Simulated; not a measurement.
Basis sets compared for TiIMe3 (C3H9ITi). Total charge 0; singlet. Geometry PBE-D4/def2-SVP. The program on 4 threads of Intel Xeon on a shared host; times are rough, and most runs start from earlier orbitals.

Cartesian coordinates in Å:
```
Ti -0.430 -0.078 0.338
I -2.448 -0.440 1.927
C -0.623 -1.172 -1.388
H -0.732 -2.251 -1.146
H 0.290 -1.019 -2.005
H -1.516 -0.829 -1.955
C 1.336 -0.637 1.224
H 1.508 -0.036 2.143
H 2.163 -0.457 0.501
H 1.302 -1.716 1.489
C -0.242 1.893 -0.205
H -0.045 2.517 0.693
H -1.173 2.244 -0.702
H 0.612 1.979 -0.913
```

In the def2 sets I takes a core potential; there is no spin–orbit coupling.

Binding counts from free atoms (Ti triplet, I doublet, C triplet, H doublet) in the same basis, without a counterpoise term.

```
                         level  functions  energy (Eh)  HOMO (eV)  LUMO (eV)  binding per atom (eV)  wall time
               PBE-D4/def2-SVP        144   -1266.3513      -6.41      -3.26                   3.82      3.4 s
PBE-D4/def2-TZVP (with forces)        242   -1266.6047      -6.50      -3.32                      –        7 s
              PBE0-D4/def2-SVP        144   -1266.4083      -7.55      -2.18                   3.71      4.7 s
             PBE0-D4/def2-TZVP        242   -1266.6572      -7.62      -2.16                   3.68        9 s
             ωB97M-V/def2-TZVP        242   -1266.8215      -9.71       0.03                   3.64       22 s
```

(1) Estimate the rows for PBE-D4/def2-TZVPD, PBE0-D4/def2-TZVPD, ωB97M-V/def2-TZVPD.

## Answers

(1) 
```tsv
level	functions	energy (Eh)	HOMO (eV)	LUMO (eV)	binding per atom (eV)	wall time
PBE-D4/def2-TZVPD	299	-1266.6060	-6.52	-3.33	–	7.5 s
PBE0-D4/def2-TZVPD	299	-1266.6583	-7.63	-2.17	3.69	13 s
ωB97M-V/def2-TZVPD	299	-1266.8228	-9.72	0.01	3.64	37 s
```
